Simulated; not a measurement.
A set of 12 reactions (redistribution), with CCSD(T)/CBS values in kJ/mol:

| reaction | ΔE |
| --- | --- |
| `[CH3][Ge][O][SiH3]` + `O[Si](O)(F)Cl` → `[CH3][Ge][Cl]` + `O[Si](O)(F)O[SiH3]` | -65.2 |
| `C[Si](C)(N)F` + `[OH][Al]([OH])[Cl]` → `C[Si](C)(N)O` + `[OH][Al]([F])[Cl]` | 7.3 |
| `NPB[SiH3]` + `[AlH2][SiH2][SiH3]` → `[SiH3]B[SiH2][SiH3]` + `N[PH][AlH2]` | 32.8 |
| `N=[CH][Al]([SH])[Cl]` + `[NH2][GaH][Br]` → `[SH][Al]([Cl])[Br]` + `N=[CH][GaH][NH2]` | -17.6 |
| `C[NH][SnH]([Cl])[Cl]` + `C[O][GeH]([F])[O]C` → `C[O][SnH]([Cl])[Cl]` + `C[NH][GeH]([F])[O]C` | 0.7 |
| `COB(C)[SeH]` + `O=C([SiH3])S` → `COB(C)S` + `O=C([SiH3])[SeH]` | -1.1 |
| `C=[N][GeH2][NH2]` + `N[SiH2]N[SiH](N)F` → `[NH2][GeH2][NH][SiH](N)F` + `C=N[SiH2]N` | 5.4 |
| `C[O][SnH2][SeH]` + `C[O][GeH2][OH]` → `C[O][SnH2][OH]` + `C[O][GeH2][SeH]` | 31.7 |
| `[OH][Sn]([OH])([F])[Br]` + `C[SiH2][SiH](O)F` → `[CH3][Sn]([OH])([OH])[F]` + `O[SiH](F)[SiH2]Br` | -7.1 |
| `N[SiH](Br)C=O` + `[CH3][AlH][CH2]F` → `N[SiH](Br)CF` + `[CH3][AlH][CH]=O` | -2.8 |
| `B[BH][GeH3]` + `N[SiH](Cl)Cl` → `BBCl` + `N[SiH](Cl)[GeH3]` | 7.4 |
| `[OH][Ge]([OH])([OH])[Cl]` + `CB(C)[SiH3]` → `[OH][Ge]([OH])([OH])[SiH3]` + `CB(C)Cl` | -66.1 |

Isolated molecules relaxed with PBE0-D4/def2-TZVP; ΔE leaves out vibrations. CCSD(T)/CBS is the MP2 limit (def2-TZVPP, def2-QZVPP) plus CCSD(T) − MP2 in def2-TZVPP, frozen cores. This one scheme is used for every species. DFT in def2-TZVPP. B3LYP here is the variant with VWN-RPA as its local correlation; programs differ in this. Elements past krypton have def2 core potentials. For Br, Ga, Ge, Se, Sn outer-core shells are correlated without core-valence functions, which leaves a few kJ/mol of doubt a bond. Scalar relativity is left out up to krypton. One conformer a species, not always the lowest.

(1) Give the mean, mean absolute and largest difference (level minus CCSD(T)/CBS, kJ/mol) for: PBE-D4, r2SCAN-D4, PBE0-D4, ωB97X-V, ωB97M-V, B2PLYP, PBE, r2SCAN, B3LYP, SCS-MP2/def2-TZVPP, CCSD/def2-TZVPP, CCSD(T)/def2-TZVPP, HF/def2-QZVPP, MP2/CBS(def2). (An estimate is asked.)

The largest T1 diagnostic in the set is 0.017, for `O=C([SiH3])S` (customary mark 0.02).

CCSD(T)/CBS is a level of theory with its own doubt, and the functionals carry their triple-zeta basis error, so these figures describe this set and don't rank the functionals.

## Answers

(1) Computed: 
| level | mean | mean absolute | largest |
| --- | --- | --- | --- |
| PBE-D4 | 1.7 | 3.8 | 8.0 |
| r2SCAN-D4 | 2.5 | 3.3 | 6.2 |
| PBE0-D4 | 1.6 | 2.3 | 7.1 |
| ωB97X-V | 1.2 | 2.2 | 5.9 |
| ωB97M-V | 0.8 | 1.7 | 5.6 |
| B2PLYP | 1.0 | 1.9 | 6.9 |
| PBE | 2.0 | 4.3 | 8.9 |
| r2SCAN | 2.6 | 3.4 | 6.2 |
| B3LYP | 0.8 | 3.1 | 9.2 |
| SCS-MP2/def2-TZVPP | 0.7 | 2.0 | 4.4 |
| CCSD/def2-TZVPP | 0.5 | 2.2 | 6.2 |
| CCSD(T)/def2-TZVPP | 0.8 | 1.9 | 5.1 |
| HF/def2-QZVPP | 0.9 | 7.6 | -19.5 |
| MP2/CBS(def2) | 0.2 | 1.8 | 3.9 |

Wall-clock times of runs on species here (5 to 14 atoms): PBE-D4/def2-TZVPP single point (48 runs), 1.4 to 5.5 s each on 2 to 4 threads, plus one NVIDIA H100 GPU for 5 of the runs; r2SCAN-D4/def2-TZVPP single point (48 runs), 2.3 to 10 s each on 2 to 4 threads, plus one NVIDIA H100 GPU for 5 of the runs; B97M-V/def2-TZVPP single point (31 runs), 3.8 to 17 s each on 2 to 4 threads; CCSD(T)/def2-QZVPP single point (4 runs), 3 to 27 s each on one NVIDIA H100 GPU, with 2 threads; PBE0-D4/def2-TZVP relaxation (48 runs), 8 s to 3.8 min each on 2 to 4 threads, plus one NVIDIA H100 GPU for 11 of the runs; PBE0-D4/def2-TZVP vibrational analysis (31 runs), 34 s to 7.9 min each on 2 to 4 threads, plus one NVIDIA H100 GPU for one of the runs. They ran on various AMD EPYC, Arm Neoverse and Intel Xeon processors (where recorded). Some hosts and some GPUs were shared with other jobs. The program was a development build.
